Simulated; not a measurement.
Reaction (substitution at a C–C bond): `C#CC(C)[SiH3]` + `[NH2][Ga]([Cl])[Cl]` → `C[NH][Ga]([Cl])[Cl]` + `C#CC[SiH3]`

Program: an electronic-structure code. Geometries: PBE0-D4/def2-TZVP. ΔE: electronic, gas phase. CCSD(T)/CBS adds triple-zeta CCSD(T) − MP2 to the extrapolated MP2 energy (def2 sets, frozen cores). DFT in def2-TZVPP. B3LYP here is the variant with VWN-RPA as its local correlation; programs differ in this. For Ga outer-core shells are correlated without core-valence functions, which leaves a few kJ/mol of doubt a bond. Scalar relativity is left out up to krypton. Each species was taken in one conformer, which may not be the lowest.

Problem. Is it downhill or uphill in electronic energy at CCSD(T)/CBS, and by how much? (An estimate is asked.)

Solution. Computed: Uphill: ΔE = +35.4 kJ/mol.

Problem. What do these levels give: B3LYP-D4, RPA@PBE/def2-TZVPP, CCSD(T)/def2-TZVPP, HF/def2-QZVPP, MP2/def2-QZVPP, SCS-MP2/def2-QZVPP? (Best estimate.)

Solution. The calculation gave: B3LYP-D4 29.9, RPA@PBE/def2-TZVPP 31.1, CCSD(T)/def2-TZVPP 34.2, HF/def2-QZVPP 29.6, MP2/def2-QZVPP 38.8, SCS-MP2/def2-QZVPP 35.6 kJ/mol.

Largest T1 diagnostic among the species: 0.012.

At CCSD(T), def2-SVP lies −7.8 kJ/mol from the extrapolated value and def2-TZVPP −1.2 kJ/mol. Leaving LDA and LC-ωPBE aside and taking each functional with its dispersion term where it has one, the values, not all of them listed here, spread over 6.7 kJ/mol, from BLYP-D4 to PBE-QIDH. From BLYP to BHLYP (50 % exact exchange), in def2-TZVPP and without D4, ΔE moves by +4.7 kJ/mol.

Wall-clock times of runs on species here (6 to 13 atoms): BLYP-D4/def2-TZVPP single point (4 runs), 1.5 to 2.7 s each; B3LYP-D4/def2-TZVPP single point (4 runs), 3.6 to 6.5 s each; MP2/def2-QZVPP single point (4 runs), 11 to 32 s each; PBE0-D4/def2-TZVP vibrational analysis (4 runs), 77 s to 3.6 min each. They ran on 2 to 4 threads of various AMD EPYC and Arm Neoverse processors. The hosts were shared, and the program was a development build.
